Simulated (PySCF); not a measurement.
Members of one series of related molecules.

All values: CAM-B3LYP/def2-SVPD (PySCF) at GFN2-xTB geometries, gas phase, one conformer each. Core orbitals are frozen in the response; Δα² is half the sum of the squared differences of the principal polarisabilities.

Question: Rank by polarisability anisotropy Δα, lowest first.
A. `C#C[Si@](F)(Cl)C#CC`
B. `C#C[Si](F)(F)C#CC`
C. `[CH:1]#[C:2][Si@:3]([F:4])([C:5]#[C:6][CH3:7])[S:8][CH3:9]` with C2–Si3–S8–C9 64°

Answer: C (5.32 Å³), A (6.44 Å³), B (6.81 Å³).

Question: Rank by HOMO–LUMO gap, lowest first.
A. `C#C[Si@](F)(C#CC)SC`
B. `C#C[Si@](F)(C#CC)O[SiH3]`
C. `C#C[Si@](F)(Cl)C#CC`
D. `C#C[Si@H](F)C#CC`
E. `C#C[Si](F)(C#C)C#CC`

Answer: A (8.27 eV), E (9.27 eV), D (9.52 eV), C (9.67 eV), B (9.87 eV).

Question: Rank by HOMO energy, highest first.
A. `C#C[Si@](N)(F)C#CC`
B. `C#C[Si](F)(C#C)C#CC`
C. `CC#C[Si@@](F)(Cl)C#C`
D. `C#C[Si@](F)(C#CC)SC`
E. `F[Si](C#CC)(C#C)F`

Answer: D (-8.27 eV), A (-8.99 eV), B (-9.38 eV), C (-9.55 eV), E (-9.69 eV).

All values together:

```json
{"SMILES": "C#C[Si@H](F)C#CC", "change": "parent", "formula": "C5H5FSi", "μ (D)": "2.84", "HOMO (eV)": "-9.37", "LUMO (eV)": "0.14", "α (Å³)": "11.93", "Δα (Å³)": "6.69", "electrons": "58", "α per electron (Å³)": "0.206"}
{"SMILES": "C#C[Si](F)(F)C#CC", "change": "H on Si replaced by F", "formula": "C5H4F2Si", "μ (D)": "3.89", "HOMO (eV)": "-9.69", "LUMO (eV)": "0.08", "α (Å³)": "11.62", "Δα (Å³)": "6.81", "electrons": "66", "α per electron (Å³)": "0.176"}
{"SMILES": "C#C[Si](F)(C#C)C#CC", "change": "H on Si replaced by ethynyl", "formula": "C7H5FSi", "μ (D)": "2.87", "HOMO (eV)": "-9.38", "LUMO (eV)": "-0.11", "α (Å³)": "14.92", "Δα (Å³)": "6.31", "electrons": "70", "α per electron (Å³)": "0.213"}
{"SMILES": "C#C[Si@](F)(C#CC)O[SiH3]", "change": "H on Si replaced by OSiH3", "formula": "C5H7FOSi2", "μ (D)": "2.58", "HOMO (eV)": "-9.36", "LUMO (eV)": "0.51", "α (Å³)": "15.79", "Δα (Å³)": "6.30", "electrons": "82", "α per electron (Å³)": "0.193"}
{"SMILES": "C#C[Si@](F)(C#CC)SC", "change": "H on Si replaced by SCH3", "formula": "C6H7FSSi", "μ (D)": "4.20", "HOMO (eV)": "-8.27", "LUMO (eV)": "-0.01", "α (Å³)": "16.76", "Δα (Å³)": "5.32", "electrons": "82", "α per electron (Å³)": "0.204"}
{"SMILES": "C#C[Si@](F)(Cl)C#CC", "change": "H on Si replaced by Cl", "formula": "C5H4ClFSi", "μ (D)": "3.31", "HOMO (eV)": "-9.55", "LUMO (eV)": "0.12", "α (Å³)": "13.74", "Δα (Å³)": "6.44", "electrons": "74", "α per electron (Å³)": "0.186"}
{"SMILES": "C#C[Si@](N)(F)C#CC", "change": "H on Si replaced by NH2", "formula": "C5H6FNSi", "μ (D)": "3.19", "HOMO (eV)": "-8.99", "LUMO (eV)": "0.45", "α (Å³)": "13.04", "Δα (Å³)": "6.45", "electrons": "66", "α per electron (Å³)": "0.198"}
```

Conformers: `[CH:1]#[C:2][Si@:3]([F:4])([C:5]#[C:6][CH3:7])[S:8][CH3:9]` with C2–Si3–S8–C9 64°; `[CH:1]#[C:2][Si@:3]([NH2:4])([F:5])[C:6]#[C:7][CH3:8]` with C2–Si3–N4–H -157° and 59°.

Give the shifts from the parent, `C#C[Si@H](F)C#CC`.

```csv
SMILES,change in μ (D),change in HOMO (eV),change in LUMO (eV),change in mean α (Å³)
C#C[Si](F)(F)C#CC,+1.05,-0.32,-0.06,-0.31
C#C[Si](F)(C#C)C#CC,+0.03,-0.01,-0.25,+2.99
C#C[Si@](F)(C#CC)O[SiH3],-0.26,+0.01,+0.37,+3.86
C#C[Si@](F)(C#CC)SC,+1.36,+1.10,-0.15,+4.83
C#C[Si@](F)(Cl)C#CC,+0.47,-0.18,-0.02,+1.81
C#C[Si@](N)(F)C#CC,+0.35,+0.38,+0.31,+1.11
```

How closely does the mean polarisability follow the number of electrons in this set?

The correlation coefficient is 0.89; α per electron runs from 0.176 to 0.213 Å³.

Timing: 7 timed runs behind this (TDDFT CAM-B3LYP/def2-SVPD; inputs of 12 to 16 atoms) took 55 s to 2.6 min of wall time each (median 81 s), on one thread of Arm Neoverse N1 or Arm Neoverse V2. The hosts were shared with other jobs.
